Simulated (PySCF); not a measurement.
An unknown gives this computed stick spectrum. The calculation used PySCF 2.14.0, density-fitted response routines, TDDFT CAM-B3LYP/def2-SVPD, vertical, gas phase, core orbitals frozen in the response. Geometries: GFN2-xTB, one conformer each.

| state | E (eV) | f | main configurations (H = HOMO, L = LUMO) |
| --- | --- | --- | --- |
| S1 | 4.33 | 0.011 | H→L (97%) |
| S2 | 4.90 | 0.0005 | H→L+1 (96%) |
| S3 | 4.99 | 0.013 | H-2→L (66%), H-1→L+1 (31%) |
| S4 | 5.33 | 0.0077 | H-3→L (96%) |
| S5 | 5.48 | 0.074 | H-1→L (83%), H-2→L+1 (13%) |
| S6 | 6.17 | 0.0001 | H-3→L+1 (95%) |
| S7 | 6.27 | 0.244 | H-1→L+1 (61%), H-2→L (28%) |
| S8 | 6.40 | 0.0001 | H-4→L (93%) |

Triplets computed (Tamm–Dancoff): 3.44, 3.60, 4.19 eV.

Orbital energies (eV): HOMO-3 -10.54, HOMO-2 -9.95, HOMO-1 -9.77, HOMO -9.52, LUMO -1.54, LUMO+1 -0.72, LUMO+2 1.18.

Problem. Which candidate is it?
A. `C#Cc1cnncc1C=C`
B. `N#CCPc1cccs1`
C. `C#Cc1cnncc1F`
D. `FC(F)(F)c1cpccn1`
E. `C(F)(=C(F)/C=C/C#C)F`

Solution. D. Its S1 lies at 4.33 eV; the nearest of the others has S1 at 4.90 eV. S1 is HOMO→LUMO (97%). Löwdin shares by element: HOMO nitrogen 37%, phosphorus 20%, carbon 18% or more (atoms not listed hold the other 25%); LUMO phosphorus 38%, carbon 29% or more, nitrogen 17% (atoms not listed hold the other 16%). At the same level the other candidates give, for their lowest levels:
- `C#Cc1cnncc1C=C`: 3.40 eV (f 0.003); 3.92 eV (f 0.000); 4.91 eV (f 0.334); 5.01 eV (f 0.005); 5.31 eV (f 0.001); T1 2.74 eV; HOMO -8.20, LUMO -1.28 eV
- `C#C/C=C/C(F)=C(F)F`: 4.90 eV (f 0.788); 5.16 eV (f 0.000); 6.07 eV (f 0.001); 6.24 eV (f 0.001); 6.32 eV (f 0.067); T1 2.63 eV; HOMO -8.05, LUMO -0.92 eV
- `N#CCPc1cccs1`: 5.20 eV (f 0.199); 5.77 eV (f 0.084); 5.80 eV (f 0.013); 6.19 eV (f 0.017); 6.25 eV (f 0.015); T1 3.56 eV; HOMO -8.09, LUMO -0.01 eV
- `C#Cc1cnncc1F`: 3.53 eV (f 0.002); 4.26 eV (f 0.001); 5.33 eV (f 0.000); 5.36 eV (f 0.228); 5.49 eV (f 0.053); T1 2.83 eV; HOMO -8.57, LUMO -1.25 eV

The values belong to the conformer `[F:1][C:2]([F:3])([F:4])[c:5]1[cH:6][p:7][cH:8][cH:9][n:10]1`: F1–C2–C5–C6 59°.

Time and hardware: 5 timed runs behind this (TDDFT CAM-B3LYP/def2-SVPD; inputs of 12 to 16 atoms) needed 36 s to 2.6 min of wall time each (median 64 s), on one thread of Arm Neoverse V1 or Arm Neoverse V2 (where recorded). Some hosts were shared, so the times are rough.
